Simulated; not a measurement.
Consider the redistribution: `B[Si](F)(F)F` + `CB[SiH2]N` → `B[SiH2]N` + `CB[Si](F)(F)F`.

Computed with an electronic-structure code on PBE0-D4/def2-TZVP structures; ΔE is electronic, products minus reactants. CBS: MP2 limit from def2 TZ/QZ plus the TZ coupled-cluster correction, frozen cores. DFT in def2-TZVPP. B3LYP here is the variant with VWN-RPA as its local correlation; programs differ in this. HSE06 is defined as in plane-wave codes. One conformer a species, not always the lowest.

`B[Si](F)(F)F`:

Cartesian coordinates in Å:
```
B 0.506 0.947 -0.588
Si -0.303 -0.607 0.384
F -1.378 -1.314 -0.539
F 0.735 -1.721 0.810
F -1.033 -0.148 1.710
H -0.163 1.910 -0.805
H 1.635 0.934 -0.971
```

`CB[SiH2]N`:

```xyz
12

C     0.461    1.789   -1.050
B    -0.231    0.429   -0.755
Si    0.166   -0.659    0.892
N    -0.539   -2.231    0.793
H     1.314    2.050   -0.421
H    -0.311    2.561   -0.903
H     0.742    1.883   -2.105
H    -1.082    0.065   -1.524
H    -0.288    0.168    2.065
H     1.635   -0.828    1.097
H    -0.416   -2.899    1.537
H    -1.450   -2.328    0.374
```

`B[SiH2]N`:

Z-matrix (Å, degrees):
```
Si
N 1 1.724
B 1 2.002 2 111.8
H 1 1.490 2 107.5 3 -124.1
H 1 1.506 2 115.5 3 118.8
H 2 1.007 1 120.4 3 176.1
H 2 1.007 1 119.2 3 -40.9
H 3 1.197 1 120.1 2 -164.6
H 3 1.197 1 122.8 2 18.7
```

`CB[Si](F)(F)F`:

Cartesian coordinates in Å:
```
C 0.111 -0.150 -1.567
B 0.595 0.382 -0.202
Si -0.398 0.045 1.512
F -1.748 -0.763 1.313
F -0.794 1.403 2.227
F 0.468 -0.791 2.542
H -0.956 -0.358 -1.654
H 0.471 0.407 -2.434
H 0.612 -1.136 -1.620
H 1.640 0.962 -0.119
```

```
             level  ΔE (kJ/mol)  difference from CCSD(T)/CBS
       LDA (SPW92)        -10.4                         -4.9
         revPBE-D4         -8.1                         -2.6
         r2SCAN-D4         -8.0                         -2.5
            B97M-V         -7.6                         -2.1
           PBE0-D4         -7.8                         -2.3
          B3LYP-D4         -7.7                         -2.2
        r2SCANh-D4         -7.7                         -2.2
          HSE06-D4         -7.8                         -2.3
          BHLYP-D4         -6.6                         -1.1
      CAM-B3LYP-D4         -7.4                         -1.9
           ωB97X-V         -6.7                         -1.2
           ωB97M-V         -7.3                         -1.8
            B2PLYP         -6.4                         -0.9
          PBE-QIDH         -6.1                         -0.6
               PBE         -8.7                         -3.2
            revPBE         -8.1                         -2.6
              BLYP         -8.0                         -2.5
            r2SCAN         -8.0                         -2.5
              PBE0         -7.6                         -2.1
             B3LYP         -7.3                         -1.8
           r2SCANh         -7.6                         -2.1
           r2SCAN0         -7.2                         -1.7
             HSE06         -7.6                         -2.1
             BHLYP         -6.2                         -0.7
         CAM-B3LYP         -7.2                         -1.7
           LC-ωPBE         -7.0                         -1.5
RPA@PBE/def2-TZVPP         -4.9                          0.6
       HF/def2-SVP         -6.5                         -1.0
      MP2/def2-SVP         -7.4                         -1.9
     CCSD/def2-SVP         -7.4                         -1.9
  CCSD(T)/def2-SVP         -7.5                         -2.0
     HF/def2-TZVPP         -4.2                          1.3
    MP2/def2-TZVPP         -5.2                          0.3
   CCSD/def2-TZVPP         -5.2                          0.3
CCSD(T)/def2-TZVPP         -5.5                          0.0
     HF/def2-QZVPP         -4.0                          1.5
    MP2/def2-QZVPP         -5.1                          0.4
      HF/CBS(def2)         -4.0                          1.5
     MP2/CBS(def2)         -5.2                          0.3
    CCSD/CBS(def2)         -5.3                          0.2
       CCSD(T)/CBS         -5.5                            0
```

Largest T1 diagnostic among the species: 0.012.

Leaving LDA and LC-ωPBE aside and taking each functional with its dispersion term where it has one, the values, not all of them listed here, spread over 2.8 kJ/mol, from PBE-D4 to PBE-QIDH.

CCSD(T)/CBS has its own doubt, a few kJ/mol and more with outer-core shells, so smaller differences from it don't rank the levels.

Wall times of runs on species here (7 to 12 atoms): revPBE-D4/def2-TZVPP single point (4 runs), 1.7 to 3 s each; BHLYP-D4/def2-TZVPP single point (4 runs), 2.4 to 4.3 s each; B3LYP-D4/def2-TZVPP single point (4 runs), 3.2 to 7 s each; wB97X-V/def2-TZVPP single point (4 runs), 7.5 to 12 s each; MP2/def2-QZVPP single point (4 runs), 14 to 28 s each; CCSD(T)/def2-TZVPP single point (4 runs), 33 s to 9.4 min each. They ran on 2 to 4 threads of Arm Neoverse V1 or Arm Neoverse V2 (where recorded). Some hosts were shared, so the times are rough. The program was a development build.
